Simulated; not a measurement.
Basis-set series for C$_{2}$H$_{8}$GaN, SMILES `C[N](C)[GaH2]`. The species carries charge 0 and has multiplicity 1. Geometry: relaxed with PBE0-D4/def2-TZVP.

```csv
functional,basis,functions,energy (Eh),HOMO (eV),LUMO (eV)
PBE0-D4,def2-SVP,114,-2059.86428,-6.29,-0.73
PBE0-D4,def2-TZVPP,253,-2060.26014,-6.34,-0.83
ωB97M-V,def2-SVP,114,-2060.08540,-8.53,0.98
ωB97M-V,def2-TZVPP,253,-2060.48902,-8.60,0.82
```

Task: Give the rows for def2-QZVPP. (Best estimate.)

Result: Computed: 
| functional | basis | functions | energy (Eh) | HOMO (eV) | LUMO (eV) |
| --- | --- | --- | --- | --- | --- |
| PBE0-D4 | def2-QZVPP | 500 | -2060.31217 | -6.35 | -0.92 |
| ωB97M-V | def2-QZVPP | 500 | -2060.53970 | -8.61 | 0.52 |

Positive LUMOs are unbound and depend on the basis. Scalar relativity is left out up to krypton.

Wall times of runs on this molecule (12 atoms): PBE0-D4/def2-SVP single point, 1.2 s; PBE0-D4/def2-TZVP vibrational analysis, 2.8 min. They ran on 4 threads of Arm Neoverse V1. The hosts were shared, so the times are rough. The program was a development build.
